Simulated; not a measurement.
Polarisabilities and homonuclear dispersion coefficients (atomic units). Level of theory: non-relativistic Kohn-Sham, LDA (Slater exchange, Perdew-Wang correlation), spin-unpolarised, spherical densities, point nucleus (a radial shooting solver on a logarithmic mesh with Libxc functionals). Response by self-consistent Sternheimer equations with the Hartree and adiabatic LDA kernel. "Uncoupled" leaves out the induced potential. Quadrupole and octupole values are given only where no p, d or f shell is open. The Sternheimer factor gamma scales a distant field gradient at the nucleus by 1 - gamma.

\begin{tabular}{lrrrrrrrrr}
species & configuration & alpha1 (bohr^3) & alpha1, uncoupled & alpha2 (bohr^5) & alpha3 (bohr^7) & C6 & C8 & Sternheimer gamma & recommended alpha1 \\ \hline
He & [He] & 1.659 & 1.809 & 3.580 & 18.65 & 1.866 & 21.47 & 0.435 & 1.38375 +/- 2e-05 \\
Li+ & [He] & 0.2150 & 0.2298 & 0.1430 & 0.2340 & 0.09117 & 0.3330 & 0.262 & - \\
Be2+ & [He] & 0.05667 & 0.05971 & 0.01805 & 0.01436 & 0.01254 & 0.02222 & 0.188 & - \\
B3+ & [He] & 0.02094 & 0.02185 & 0.003898 & 0.001828 & 0.002840 & 0.002962 & 0.147 & - \\
C4+ & [He] & 0.009450 & 0.009797 & 0.001152 & 0.0003561 & 0.0008665 & 0.0005943 & 0.120 & - \\
N5+ & [He] & 0.004870 & 0.005024 & 0.0004186 & 0.00009168 & 0.0003212 & 0.0001551 & 0.102 & - \\
O6+ & [He] & 0.002759 & 0.002836 & 0.0001761 & 0.00002875 & 0.0001356 & 0.00004851 & 0.0883 & - \\
F7+ & [He] & 0.001678 & 0.001719 & 0.00008266 & 0.00001045 & 0.00006328 & 0.00001756 & 0.0780 & - \\
Ne8+ & [He] & 0.001078 & 0.001102 & 0.00004223 & 4.253e-06 & 0.00003234 & 7.249e-06 & 0.0698 & - \\
\end{tabular}

Recommended values: Schwerdtfeger and Nagle, table of static dipole polarisabilities (2023 update), measured or computed.

Cost: 9 timed runs behind this took 0.07 to 3.7 s of wall time each (median 0.08 s), on one thread (processor not recorded).
